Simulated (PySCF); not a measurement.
This PySCF input asks for the NMR shieldings of `C[SiH2]N([SiH3])[Si@H](O)C1CC1`, C$_{4}$H$_{15}$NOSi$_{3}$; the geometry comes from GFN2-xTB.

```python
import basis_set_exchange as bse
import numpy as np
from pyscf import gto, dft
from pyscf.prop import nmr

atoms = """
C    -3.333009   -0.584823   -0.603813
Si   -1.514205   -0.278444   -1.036920
N    -0.614222    0.109162    0.404379
Si   -1.065092    1.457978    1.418417
Si    0.714922   -0.880127    0.912291
O     0.885472   -0.491606    2.487974
C     2.295209   -0.492875   -0.040723
C     2.502008    0.865512   -0.655168
C     2.282497   -0.319057   -1.532393
H    -3.438526   -1.442543    0.054313
H    -3.924645   -0.776146   -1.493718
H    -3.763234    0.272721   -0.095216
H    -1.380603    0.839603   -1.983798
H    -0.920062   -1.486072   -1.621269
H     0.122871    2.251375    1.736190
H    -1.995527    2.270479    0.628230
H    -1.721250    0.977412    2.635407
H     0.373519   -2.301900    0.795326
H     1.646768   -0.794759    2.973808
H     3.195969   -0.958133    0.348279
H     1.698300    1.581131   -0.568485
H     3.488707    1.304792   -0.615743
H     3.118747   -0.702591   -2.099535
H     1.333650   -0.401325   -2.040279
"""
names = dict.fromkeys(["C", "Si", "N", "O", "H"], "pcSseg-1")
basis = {el: gto.basis.parse(bse.get_basis(n, elements=[el], fmt="nwchem")) for el, n in names.items()}
mol = gto.M(atom=atoms, basis=basis, charge=0, verbose=0)
mf = dft.RKS(mol, xc="PBE0")
mf.grids.level = 2
mf.grids.alignment = dft.numint.BLKSIZE   # the property module wants whole blocks of grid points
mf.conv_tol = 1e-9
mf.kernel()

calc = nmr.RKS(mf)   # GIAO
C = mf.mo_coeff
Co = C[:, mf.mo_occ > 0]
resp = mf.gen_response(singlet=True, hermi=2)
def vind(x):   # induced exchange potential for any number of trial vectors
    d = np.einsum("pi,xij,qj->xpq", C, 2 * x.reshape(-1, C.shape[1], Co.shape[1]), Co, optimize=True)
    return np.einsum("xpq,pi,qj->xij", resp(d - d.transpose(0, 2, 1)), C, Co, optimize=True).ravel()
mo1, _ = nmr.rhf.solve_mo1(calc, with_cphf=vind)
sigma = calc.kernel(mo1)
for i, s in enumerate(sigma):   # ppm
    print("%2d %-2s %9.2f" % (i, mol.atom_pure_symbol(i), np.trace(s) / 3))
```

Question: What does it print?

Answer: 
```
 0 C     188.58
 1 Si    383.15
 2 N     262.27
 3 Si    405.92
 4 Si    363.88
 5 O     291.00
 6 C     185.19
 7 C     185.73
 8 C     185.18
 9 H      31.42
10 H      31.94
11 H      31.15
12 H      27.02
13 H      26.95
14 H      26.82
15 H      27.18
16 H      26.87
17 H      26.26
18 H      30.27
19 H      32.21
20 H      31.28
21 H      31.16
22 H      31.15
23 H      31.51
```

These numbers come from an equivalent density-fitted implementation of the same equations, which agrees with the script to about 0.01 ppm for H and up to a few tenths of a ppm for heavy atoms, so last digits may differ.

Size and cost of the density-fitted run: 249 basis functions, 2.5 min wall time on 1 thread of an Intel Xeon, shared host; peak memory 1.2 GiB.
